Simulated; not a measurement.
## Molecular dynamics of CH₂BO₂, charge -1

Input:

```yaml
crystal:
  periodic: [false, false, false]
  atoms:
    - { symbol: O, position_ang: [-0.579495, 0.777692, -1.135357] }
    - { symbol: C, position_ang: [-0.759399, 0.074241, 0.091373] }
    - { symbol: B, position_ang: [0.628764, -0.350816, 0.737162] }
    - { symbol: O, position_ang: [0.932669, -1.575902, 0.271977] }
    - { symbol: H, position_ang: [-1.456911, 0.804919, -1.609542] }
    - { symbol: H, position_ang: [1.234371, 0.269866, 1.644377] }
total_charge: -1
magnetization:
  spin_polarized: true
basis:
  gaussian: { orbitals: "6-31G" }
hamiltonian:
  xc: revpbe
  dispersion: d4
md:
  timestep: 0.5
  n_steps: 150
  ensemble: nvt_langevin
  temperature: 2000.0
  initial_velocities: maxwell_boltzmann
  seed: 400674
  friction: 1.0
```

Command:

```bash
$ dft run input.yaml --threads 1 --pin off --max-ram 2048MiB --backend cpu --events-out ev --progress --plain --runs-dir out
```

It starts from a relaxed structure.

Output, in part (step lines, the closing report, with atoms numbered from 0):

```
md step     0: t =     0.00 fs  T =  1666.7 K  F+E_penalty+E_count = -5834.90267873 eV  E_kin = 1.292600 eV  (54 SCF iters)
[... lines left out ...]
Total energy: -5834.32069474 eV, -214.4073308871 hartree
Atom 0 at    -0.509504     0.690047    -1.059717 Å, force    -4.422205    -0.182607    -0.882569 eV/Å
Atom 1 at    -0.891345     0.184247     0.222624 Å, force     1.179081    -0.460569    -0.048943 eV/Å
Atom 2 at     0.550372    -0.362386     0.739793 Å, force     0.156521     0.567919    -0.019404 eV/Å
Atom 3 at     0.842244    -1.594465     0.314107 Å, force    -0.099414     0.061910     0.359939 eV/Å
Atom 4 at    -1.562143     0.741437    -1.569326 Å, force     3.126410     0.449197     0.468320 eV/Å
Atom 5 at     1.269504     0.464863     1.391055 Å, force     0.059607    -0.435850     0.122657 eV/Å
Dipole moment:    -0.429609     0.454310    -0.510585 e Å
```

The steps, from the saved trajectory:

```tsv
time (fs)	T (K)	potential energy less start (eV)
0.0	1667	0.000
2.5	2806	0.065
5.0	2842	0.150
7.5	1455	0.805
10.0	1872	0.909
12.5	1826	1.309
15.0	1452	1.080
17.5	1924	0.796
20.0	1309	0.815
22.5	2207	0.737
25.0	1652	0.648
27.5	1782	0.585
30.0	1145	1.037
32.5	1612	1.023
35.0	3239	0.752
37.5	1812	0.874
40.0	1523	1.073
42.5	1249	0.631
45.0	3326	0.290
47.5	1586	0.175
50.0	1177	0.257
52.5	2448	0.364
55.0	3895	0.400
57.5	2183	0.790
60.0	1777	0.226
62.5	1097	0.244
65.0	1170	0.139
67.5	3181	0.135
70.0	2070	0.352
72.5	1824	0.599
75.0	2500	0.582
```

All steps were run. A run of 0.075 ps of so small a system gives no equilibrium averages. The friction is so strong that the motion is overdamped, so the time scale means little. Limits of this set-up: no polarisation functions, an anion without diffuse functions, the dipole of an ion depends on the origin.

The same pairs are bonded in the first frame and the last. Pairs count as bonded within 1.25 times the sum of covalent radii (0.12 Å more for H–H).

Last frame:

```xyz
6
Properties=species:S:1:pos:R:3
O -0.509 0.690 -1.060
C -0.891 0.184 0.223
B 0.550 -0.362 0.740
O 0.842 -1.595 0.314
H -1.562 0.741 -1.569
H 1.270 0.465 1.391
```

Time of the run: 9.1 min on 1 thread of Arm Neoverse N1, with other jobs on the host, peak memory 0.1 GiB.
